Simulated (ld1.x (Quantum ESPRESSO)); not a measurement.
## Pseudopotential generation for Mo: ultrasoft, PBE, scalar-relativistic.

The input file (ld1.x (Quantum ESPRESSO) 7.5):

```
&input
   title='Mo', zed=42., rel=1, dft='PBE', iswitch=3,
   config='[Kr] 4d5.5 5s0.5 5p0',
   nld=3, rlderiv=4.85, eminld=-2.0, emaxld=5.0, deld=0.02
 /
 &inputp
   pseudotype=3, tm=.true., lloc=-1, rcloc=4.45,
   nlcc=.true., rcore=1.65,
   file_pseudopw='Mo.UPF', file_wfcaegen='ae.wfc', file_wfcncgen='nc.wfc', file_beta='beta', file_chi='chi', file_wfcusgen='us.wfc'
 /
6
5S  1  0   0.50   0.00  2.00  2.65  0.0
5S  1  0   0.00   0.15  2.00  2.65  0.0
5P  2  1   0.00   0.00  3.95  4.45  0.0
5P  2  1   0.00   1.95  3.95  4.45  0.0
4D  3  2   5.50   0.00  1.50  1.95  0.0
4D  3  2   0.00   0.40  1.50  1.95  0.0
 &test
   configts(1)='4d5.5 5s0.5 5p0'
 /
```

Command:

```bash
ld1.x < Mo.in > Mo.out
```

Resulting log (shortened: banner, matrices, multipoles, cross overlaps and the repeated all-electron block are left out):

```
[... start of the log left out ...]
      Wfc   4D  rcut= 1.510  Using Troullier-Martins method
      Wfc-us  4D rcutus= 1.939  Estimated cut-off energy=    32.76 Ry

       Warning: n=1, l=0 expected 0 nodes, found 1
       Setting wfc to zero for this iteration
       (This warning will only be printed once per wavefunction)

       Zero norm: self consistency problem; state:  2 (l=  0, j=0.0)

     ------------------- End of pseudopotential generation -------------------

     Computing logarithmic derivative in   4.86030
       Zero norm: self consistency problem; state:  2 (l=  0, j=0.0)

       Warning: n=3, l=2 expected 0 nodes, found 1
       Setting wfc to zero for this iteration
       (This warning will only be printed once per wavefunction)

       Zero norm: self consistency problem; state:  1 (l=  2, j=0.0)
       Zero norm: self consistency problem; state:  2 (l=  0, j=0.0)
       Zero norm: self consistency problem; state:  2 (l=  0, j=0.0)
       Zero norm: self consistency problem; state:  1 (l=  2, j=0.0)
       Zero norm: self consistency problem; state:  2 (l=  0, j=0.0)
       Zero norm: self consistency problem; state:  1 (l=  2, j=0.0)
       Zero norm: self consistency problem; state:  2 (l=  0, j=0.0)
       Zero norm: self consistency problem; state:  1 (l=  2, j=0.0)
       Zero norm: self consistency problem; state:  2 (l=  0, j=0.0)
       Zero norm: self consistency problem; state:  1 (l=  2, j=0.0)
       Zero norm: self consistency problem; state:  2 (l=  0, j=0.0)

 %%%%%%%%%%%%%%%%%%%%%%%%%%%%%%%%%%%%%%%%%%%%%%%%%%%%%%%%%%%%%%%%%%%%%%%%%%%%%%
     Error in routine run_pseudo (1):
     Errors in PS-KS equation
 %%%%%%%%%%%%%%%%%%%%%%%%%%%%%%%%%%%%%%%%%%%%%%%%%%%%%%%%%%%%%%%%%%%%%%%%%%%%%%

     stopping ...
```

The run stopped because the pseudo-atom solver did not find the valence states with the expected number of nodes, which is the usual sign of a ghost state.

The run took about 0.59 s on one core of a shared server CPU.
